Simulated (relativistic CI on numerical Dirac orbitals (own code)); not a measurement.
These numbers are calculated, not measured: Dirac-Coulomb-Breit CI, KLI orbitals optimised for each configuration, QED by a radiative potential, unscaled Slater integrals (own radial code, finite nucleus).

Configurations in the expansion (outside the closed core [Ne]): 3s2 3p6, 3s2 3p5 3d, 3s 3p6 3d, 3s2 3p5 4s, 3s2 3p5 4p, 3s2 3p5 4d, 3s2 3p5 4f, 3s 3p6 4s, 3s 3p6 4p, 3p6 3d 4p, 3s 3p6 4d, 3s2 3p5 5s, 3s 3p6 4f, 3s2 3p5 5p, 3s2 3p5 5d, 3s2 3p5 5f, 3s2 3p5 5g, 3s2 3p5 6s, 3s 3p6 5s, 3s2 3p5 6p, 3s2 3p5 6d, 3s 3p6 5p, 3p6 3d2, 3p5 3d3, 3p5 3d2 4s, 3p5 3d2 4p, 3p5 3d2 4d, 3p5 3d2 4f, 3p6 3d 4s, 3p5 3d 4s2, 3p5 3d 4s 4p, 3p5 3d 4s 4d, 3p5 3d 4s 4f. Double excitations out of closed p, d and f shells are left out; levels of such configurations are missing from the list, as are those of other unlisted configurations, and high levels can miss mixing partners. These lack a partner that the ground configuration has and come out too high: 3s2 3p5 5s, 3s2 3p5 5p, 3s2 3p5 5d, 3s2 3p5 5f, 3s2 3p5 5g.

At this charge energies of transitions that change n are usually good to better than 1 %, and those within a shell (Δn = 0) to a few per cent.

Outline of the computed level scheme of Hs XCI. Lowest level of each configuration: 3s2 3p6 1S_0 at 0.00 eV; 3s2 3p5 3d 3P°_0 at 392.89 eV; 3s 3p6 3d 3D_1 at 3192.85 eV; 3s2 3p5 4s 3P°_2 at 5367.75 eV; 3s2 3p5 4p 3P_1 at 5523.52 eV; 3p6 3d2 3F_2 at 6412.62 eV; 3s2 3p5 4d 3P°_0 at 6632.83 eV; 3p5 3d3 3D°_2 at 6811.79 eV; 3s2 3p5 4f 3D_1 at 6960.11 eV.

Some strong electric-dipole decays among the lowest 45 levels: 3s2 3p5 4f 3G_4 → 3s2 3p5 3d 3F°_3 (1.1e+15 s⁻¹); 3s2 3p5 4d 1P°_1 → 3s2 3p6 1S_0 (1.1e+15 s⁻¹); 3s2 3p5 4f 3D_1 → 3s2 3p5 3d 3P°_0 (5.6e+14 s⁻¹); 3s2 3p5 4f 3D_1 → 3s2 3p5 3d 3P°_1 (5.3e+14 s⁻¹); 3s2 3p5 4s 1P°_1 → 3s2 3p6 1S_0 (2.4e+14 s⁻¹); 3s 3p6 3d 3D_2 → 3s2 3p5 3d 3F°_3 (1.3e+14 s⁻¹); 3s 3p6 3d 3D_3 → 3s2 3p5 3d 3F°_4 (1.2e+14 s⁻¹); 3s2 3p5 3d 3D°_1 → 3s2 3p6 1S_0 (1.1e+14 s⁻¹).

LS names give the leading component of a level, which can be under half, so a name can repeat, a term be missing and a line seem to break the LS rules.

Timing: the calculation behind this took 7 s of wall time on one thread of Arm Neoverse N1. The host was shared with other jobs, which can slow a run.
